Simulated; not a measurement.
Values are calculated unless marked as measured or tabulated.
Charge is removed step by step from the 5f (averaged over the sub-levels emptied) level of neutral plutonium, starting from [Rn] 5f6 7s2. Code: a radial shooting solver on a logarithmic mesh with Libxc functionals. Model: Dirac Kohn-Sham, PBE, spin-unpolarised, spherical densities, finite nucleus; open shells are shared between the two j in proportion to 2j + 1; Fermi nuclear charge, rms radius 5.8948 fm.

removed (e) = 0: E - E(0) (eV) 0.000; eigenvalue (eV) -1.914; E minus straight line (eV) 0.000
removed (e) = 0.1: E - E(0) (eV) 0.237; eigenvalue (eV) -2.834; E minus straight line (eV) -0.463
removed (e) = 0.2: E - E(0) (eV) 0.568; eigenvalue (eV) -3.796; E minus straight line (eV) -0.833
removed (e) = 0.3: E - E(0) (eV) 0.997; eigenvalue (eV) -4.794; E minus straight line (eV) -1.104
removed (e) = 0.4: E - E(0) (eV) 1.528; eigenvalue (eV) -5.825; E minus straight line (eV) -1.274
removed (e) = 0.5: E - E(0) (eV) 2.163; eigenvalue (eV) -6.886; E minus straight line (eV) -1.339
removed (e) = 0.6: E - E(0) (eV) 2.906; eigenvalue (eV) -7.975; E minus straight line (eV) -1.297
removed (e) = 0.7: E - E(0) (eV) 3.759; eigenvalue (eV) -9.090; E minus straight line (eV) -1.144
removed (e) = 0.8: E - E(0) (eV) 4.725; eigenvalue (eV) -10.230; E minus straight line (eV) -0.879
removed (e) = 0.9: E - E(0) (eV) 5.806; eigenvalue (eV) -11.394; E minus straight line (eV) -0.498
removed (e) = 1: E - E(0) (eV) 7.004; eigenvalue (eV) -12.580; E minus straight line (eV) 0.000

Removing the whole electron costs 7.004 eV by Delta-SCF, against 1.914 eV from minus the eigenvalue at the starting occupation. Slater's transition state (half an electron removed) gives 6.886 eV. Integrating minus the eigenvalue over the occupation (Janak's theorem) gives 7.004 eV. The mean slope of the eigenvalue, de/dn, is 10.7 eV per electron.

Time and hardware: 11 timed runs behind this took 0.19 to 0.2 s of wall time each (median 0.19 s), on one thread (processor not recorded).
